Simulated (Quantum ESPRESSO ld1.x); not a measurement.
The numbers below are computed, except where a source is named.
Question: These are the eigenvalues of the occupied orbitals of an atom or ion with whole-number occupations (eV). Level of theory: Dirac Kohn-Sham, revPBE, spin-unpolarised, spherical densities, point nucleus (ld1.x of Quantum ESPRESSO 7.5).

1s1/2: -135471
2s1/2: -25936.0
2p1/2: -25044.3
2p3/2: -19771.1
3s1/2: -6685.82
3p1/2: -6283.36
3p3/2: -5047.99
3d3/2: -4432.87
3d5/2: -4192.30
4s1/2: -1774.26
4p1/2: -1590.13
4p3/2: -1257.90
4d3/2: -971.857
4d5/2: -912.335
4f5/2: -535.515
4f7/2: -519.203
5s1/2: -414.379
5p1/2: -339.738
5p3/2: -255.424
5d3/2: -147.409
5d5/2: -134.905
6s1/2: -70.2300
6p1/2: -48.3857
6p3/2: -35.3750
5f5/2: -18.9872
5f7/2: -17.3606

Which element is it, and in what charge state? The configuration may be excited. Open shells, if any, are shared by 2j + 1.

Answer: Z = 98, californium, charge +2: Cf2+ in [Rn] 5f10. The list shows which subshells hold electrons but not how many an open one holds; the 1s level, -4978.5 hartree, gives Z - s = 99.8 by -(Z - s)^2/2, which with screening and relativity narrows Z to a few neighbours, and the depths of the outer levels then fix element, charge and occupations together.

Run time: the run behind this took 1.6 s of wall time on one thread (processor not recorded).
